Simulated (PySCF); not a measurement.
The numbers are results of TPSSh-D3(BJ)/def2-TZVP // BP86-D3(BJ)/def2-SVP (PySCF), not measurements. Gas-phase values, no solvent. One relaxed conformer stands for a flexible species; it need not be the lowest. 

Reference species: [Zn(OCH3)(Cl)] (neutral, multiplicity 1).

```yaml
mean_distance_from_the_central_atom_to_its_bonded_neighbours: 1.943 Å
charge on the central atom (Mulliken): 0.59 e
coordination_number: 2
charge on the central atom (meta-Löwdin): 1.26 e
```

Changed species: [Zn(OCH3)(SH)] (Y = SH; the reference has Y = Cl).

Task: Give the shifts of the mean distance from the central atom to its bonded neighbours, charge on the central atom (Mulliken), coordination number and charge on the central atom (meta-Löwdin).

Result: the mean distance from the central atom to its bonded neighbours rises by 0.036 Å, to 1.979 Å; the charge on the central atom (Mulliken) falls by 0.11 e, to 0.48 e; the coordination number stays essentially unchanged; the charge on the central atom (meta-Löwdin) falls by 0.07 e, to 1.19 e.
